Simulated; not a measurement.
Two members of one family (Series GeH3X), computed with an electronic-structure code in the gas phase. The two geometries come from different levels. Binding counts from free atoms in the multiplicity of their measured ground term, without zero-point energy. A dash marks a value that wasn't run or was left out as unsound. The structures are stationary points that may keep the symmetry of their start.

First: Ge(eta1-allyl)H3 (singlet, charge 0, r2SCAN-D4/def2-SVP geometry).

```xyz
12

Ge    1.6212   -0.3942   -0.7200
C    -0.1664   -0.8236    0.0019
C    -0.7086    0.2967    0.8256
C    -1.6909    1.1310    0.4576
H    -0.0539   -1.7442    0.5992
H    -0.8270   -1.0528   -0.8505
H    -0.2271    0.4534    1.8015
H    -2.2022    1.0222   -0.5055
H    -2.0167    1.9463    1.1089
H     2.5653   -0.0189    0.4338
H     1.5098    0.7950   -1.6860
H     2.1966   -1.6110   -1.4663
```

```json
{"level": "PBE-D4/def2-TZVP", "HOMO (eV)": "-6.01", "LUMO (eV)": "-0.93", "gap (eV)": "5.08", "vertical IE (eV)": "9.02", "vertical triplet (eV)": "4.16", "binding per atom (eV)": "3.80"}
{"level": "r2SCAN-D4/def2-TZVP", "HOMO (eV)": "-6.19", "LUMO (eV)": "-0.69", "gap (eV)": "5.50", "vertical IE (eV)": "8.97", "vertical triplet (eV)": "3.91", "binding per atom (eV)": "3.76"}
{"level": "PBE0-D4/def2-SVP", "HOMO (eV)": "-7.03", "LUMO (eV)": "0.27", "gap (eV)": "7.30", "vertical IE (eV)": "–", "vertical triplet (eV)": "–", "binding per atom (eV)": "3.79"}
{"level": "PBE0-D4/def2-TZVP", "HOMO (eV)": "-7.07", "LUMO (eV)": "0.06", "gap (eV)": "7.13", "vertical IE (eV)": "9.08", "vertical triplet (eV)": "4.05", "binding per atom (eV)": "3.76"}
{"level": "ωB97X-V/def2-TZVP", "HOMO (eV)": "-9.34", "LUMO (eV)": "2.24", "gap (eV)": "11.58", "vertical IE (eV)": "–", "vertical triplet (eV)": "–", "binding per atom (eV)": "3.76"}
```

Second: Ge(NMe2)H3 (singlet, charge 0, PBE-D4/def2-SVP geometry).

```xyz
13

Ge   -0.558    1.211   -1.061
N    -0.150    0.031    0.315
C     1.161    0.129    0.923
C    -0.639   -1.329    0.204
H     1.149   -0.324    1.941
H     1.462    1.191    1.040
H     1.974   -0.391    0.349
H    -1.668   -1.344   -0.211
H    -0.005   -1.994   -0.441
H    -0.682   -1.807    1.210
H    -0.174    2.626   -0.556
H    -2.081    1.081   -1.317
H     0.210    0.921   -2.396
```

Task: Estimate the same table for the second.

Result: 
```
              level  HOMO (eV)  LUMO (eV)  gap (eV)  vertical IE (eV)  vertical triplet (eV)  binding per atom (eV)
   PBE-D4/def2-TZVP      -4.90      -0.28      4.62              8.06                   4.83                   3.54
r2SCAN-D4/def2-TZVP      -5.13       0.11      5.24              8.00                   4.90                   3.50
   PBE0-D4/def2-SVP      -6.09       0.87      6.96                 –                      –                   3.52
  PBE0-D4/def2-TZVP      -6.20       0.55      6.75              8.13                   5.05                   3.50
  ωB97X-V/def2-TZVP      -8.56       2.49     11.05                 –                      –                   3.52
```

Wall time of the runs: PBE0-D4/def2-SVP single point (2 runs, 12 to 13 atoms), 2.3 to 8.6 s each; PBE-D4/def2-TZVP single point (6 runs, 12 to 13 atoms), 2.3 to 17 s each; PBE0-D4/def2-TZVP single point (6 runs, 12 to 13 atoms), 5.5 to 21 s each; PBE-D4/def2-SVP relaxation (13 atoms), 11 s; r2SCAN-D4/def2-TZVP single point (6 runs, 12 to 13 atoms), 3.7 to 23 s each; wB97X-V/def2-TZVP single point (2 runs, 12 to 13 atoms), 10 to 26 s each; r2SCAN-D4/def2-SVP relaxation (12 atoms), 50 s. They ran on 4 threads of Intel Xeon at 2.5 GHz. Launch command: `dft run in.yaml --threads 4 --pin off --events-out ev --progress --plain --max-ram 3916MiB`. Each time covers all that its run computed. The hosts were shared, and the program was a development build.
